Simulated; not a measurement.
# The atomisation energy (no zero-point term) down a group: B to In

Gas-phase molecules, one atom swapped for its congeners: C3H10BN `BN(C)CC`; C3H10AlN `CC[N](C)[AlH2]`; C3H10InN `CC[N](C)[InH2]`. The Ga member is missing. All are singlets with charge 0.

Shapes, held fixed at every level: PBE0-D4/def2-TZVP. Flexible molecules stand in one conformer, not always the lowest. Programs: an electronic-structure code. Values in eV.

```csv
level,C3H10BN,C3H10AlN,C3H10InN
PBE-D4/def2-TZVPP,60.67,56.66,54.29
BHLYP-D4/def2-TZVPP,58.52,54.80,52.21
PBE0-D4/def2-TZVPP,59.92,55.98,53.57
r2SCAN0-D4/def2-TZVPP,59.11,55.35,52.86
wB97M-V/def2-TZVPP,59.82,56.09,53.64
CCSD(T)/def2-TZVPP,58.19,54.62,52.31
```

At CCSD(T)/def2-TZVPP the atomisation energy falls at every step, from 58.19 to 52.31 eV. Every level shows the same order. For atoms past krypton def2 sets carry core potentials with scalar relativity. Outer-core shells of In are correlated, in sets that cover them unevenly. Spin-orbit coupling, which grows down the group, is left out (summed over each molecule's free atoms 0.01, 0.02, 0.19 eV). Coupled cluster in double- or triple-zeta sets underbinds by a few per cent against its basis-set limit.

Cost: 18 timed runs behind this (inputs of 15 atoms) needed 2.3 s to 14 min of wall time each (median 9.8 s), on 4 to 8 threads of Arm Neoverse V2 or Intel Xeon at 2.5 GHz (where recorded). Some hosts were shared with other jobs. The program was a development build.
